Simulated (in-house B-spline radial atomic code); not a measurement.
Orbital energies and mean radii along the 18-electron series, configuration [Ne] 3s2 3p6. The effective charge is n√(-2ε), a non-relativistic measure. Computed with a B-spline radial code for spherical atoms: Dirac-Hartree-Fock, average of the configuration, finite nuclei.

| ion | Z | energy of 1s1/2 (Eh) | mean radius of 1s1/2 (bohr) | energy of 2p1/2 (Eh) | mean radius of 2p1/2 (bohr) | energy of 2p3/2 (Eh) | mean radius of 2p3/2 (bohr) | energy of 2s1/2 (Eh) | mean radius of 2s1/2 (bohr) | effective charge of 1s1/2 |
| --- | --- | --- | --- | --- | --- | --- | --- | --- | --- | --- |
| Fr69+ | 87 | -3953.96 | 0.0148 | -870.1 | 0.049684 | -761.25 | 0.058913 | -895.31 | 0.060905 | 88.926 |
| Ra70+ | 88 | -4062.04 | 0.014563 | -896.4 | 0.048797 | -781.34 | 0.058155 | -922.1 | 0.059896 | 90.134 |
| Ac71+ | 89 | -4172.33 | 0.01433 | -923.28 | 0.047925 | -801.7 | 0.057414 | -949.51 | 0.058905 | 91.349 |
| Th72+ | 90 | ? | ? | ? | ? | ? | ? | ? | ? | ? |
| Pa73+ | 91 | -4399.22 | 0.013876 | -978.86 | 0.046228 | -843.26 | 0.055983 | -1006.11 | 0.056979 | 93.8 |
| U74+ | 92 | -4515.75 | 0.013656 | -1007.58 | 0.045401 | -864.46 | 0.055291 | -1035.31 | 0.056043 | 95.034 |
| Np75+ | 93 | -4635.05 | 0.013437 | -1036.96 | 0.044587 | -885.93 | 0.054614 | -1065.25 | 0.05512 | 96.281 |
| Pu76+ | 94 | -4756.19 | 0.013224 | -1067 | 0.043786 | -907.68 | 0.053952 | -1095.77 | 0.054216 | 97.531 |
| Am77+ | 95 | -4880.01 | 0.013013 | -1097.73 | 0.042998 | -929.71 | 0.053303 | -1127.02 | 0.053325 | 98.793 |
| Cm78+ | 96 | -5006.54 | 0.012805 | -1129.17 | 0.042221 | -952.01 | 0.052669 | -1159.03 | 0.052446 | 100.07 |
| Bk79+ | 97 | -5135.4 | 0.0126 | -1161.34 | 0.041456 | -974.6 | 0.052048 | -1191.74 | 0.051583 | 101.34 |
| Cf80+ | 98 | ? | ? | ? | ? | ? | ? | ? | ? | ? |
| Es81+ | 99 | -5400.88 | 0.012199 | -1227.97 | 0.039957 | -1020.62 | 0.050843 | -1259.41 | 0.049897 | 103.93 |
| Fm82+ | 100 | ? | ? | ? | ? | ? | ? | ? | ? | ? |
| Md83+ | 101 | -5677.28 | 0.011809 | -1297.82 | 0.038499 | -1067.77 | 0.049686 | -1330.27 | 0.04826 | 106.56 |
| No84+ | 102 | -5819.83 | 0.011617 | -1334.03 | 0.037784 | -1091.77 | 0.049125 | -1366.98 | 0.047459 | 107.89 |
| Lr85+ | 103 | -5965.16 | 0.011429 | -1371.13 | 0.037077 | -1116.05 | 0.048574 | -1404.53 | 0.04667 | 109.23 |
| Rf86+ | 104 | -6113.75 | 0.011242 | -1409.16 | 0.036378 | -1140.62 | 0.048034 | -1443.03 | 0.04589 | 110.58 |

**Question.** Fill in the row of Th72+.

**Answer.** energy of 1s1/2 (Eh): -4284.53; mean radius of 1s1/2 (bohr): 0.014102; energy of 2p1/2 (Eh): -950.76; mean radius of 2p1/2 (bohr): 0.04707; energy of 2p3/2 (Eh): -822.35; mean radius of 2p3/2 (bohr): 0.056691; energy of 2s1/2 (Eh): -977.47; mean radius of 2s1/2 (bohr): 0.057935; effective charge of 1s1/2: 92.569.

**Question.** Fill in the row of Cf80+.

**Answer.** energy of 1s1/2 (Eh): -5266.78; mean radius of 1s1/2 (bohr): 0.012398; energy of 2p1/2 (Eh): -1194.27; mean radius of 2p1/2 (bohr): 0.040701; energy of 2p3/2 (Eh): -997.47; mean radius of 2p3/2 (bohr): 0.051439; energy of 2s1/2 (Eh): -1225.18; mean radius of 2s1/2 (bohr): 0.050733; effective charge of 1s1/2: 102.63.

**Question.** Fill in the row of Fm82+.

**Answer.** energy of 1s1/2 (Eh): -5537.62; mean radius of 1s1/2 (bohr): 0.012003; energy of 2p1/2 (Eh): -1262.48; mean radius of 2p1/2 (bohr): 0.039224; energy of 2p3/2 (Eh): -1044.05; mean radius of 2p3/2 (bohr): 0.050259; energy of 2s1/2 (Eh): -1294.42; mean radius of 2s1/2 (bohr): 0.049073; effective charge of 1s1/2: 105.24.

**Question.** How does the screening of 1s1/2 change?

**Answer.** Z less the effective charge goes from -1.93 at Z = 87 to -6.58 at Z = 104; as the effective charge is taken from the energy by the non-relativistic formula, relativistic binding enters this too.

Timing: 18 timed runs behind this needed 0.27 to 0.81 s of wall time each (median 0.39 s), on one thread (processor not recorded).
